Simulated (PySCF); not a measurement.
B(H)(Me)2(SH2) (C2H9BS), SMILES CBC.S (of its parts, which are bonded in the computed structure), neutral, multiplicity 1. Atoms are numbered in the order given.

```xyz
13

B      0.6681     0.3568    -0.2090
H      1.6531    -0.3192    -0.5288
C      0.8002     1.1031     1.2127
H      1.5281     1.9344     1.0833
H      1.1948     0.4735     2.0378
H     -0.1456     1.5750     1.5609
C     -0.0411     1.1583    -1.4075
H      0.6173     2.0086    -1.6937
H     -1.0182     1.6081    -1.1212
H     -0.1963     0.5638    -2.3336
S     -0.5549    -1.2961     0.2400
H     -1.7873    -0.7182     0.3835
H     -0.8623    -1.7399    -1.0140
```
Charge 0, spin multiplicity 1.

Geometry: PBE-D3(BJ)/def2-SVP. The structure was generated by enumeration; whether it is a known compound was not checked.

The numbers are results of B3LYP/pcSseg-1 (PySCF), not measurements.

GIAO shieldings, no solvent; atoms listed in one row are averaged. δ = σ(ref) − σ: ¹¹B against BF3 (σ = 86.3 ppm); ¹H against TMS (σ = 31.68 ppm); ¹³C against TMS (σ = 181.3 ppm); ³³S against H2S (σ = 695.8 ppm), references at their B3LYP-D3(BJ)/def2-TZVP geometries, non-relativistic.

| nucleus | atoms | count | δ (ppm) |
|---|---|---|---|
| ¹¹B | B1 | 1 | -10.1 |
| ¹H | H2 | 1 | 3.86 |
| ¹H | H13 | 1 | 3.03 |
| ¹H | H12 | 1 | 2.65 |
| ¹H | H4, H5, H6, H8, H9, H10 | 6 | 0.73 |
| ¹³C | C7 | 1 | 18.4 |
| ¹³C | C3 | 1 | 11.1 |
| ³³S | S11 | 1 | 164.2 |
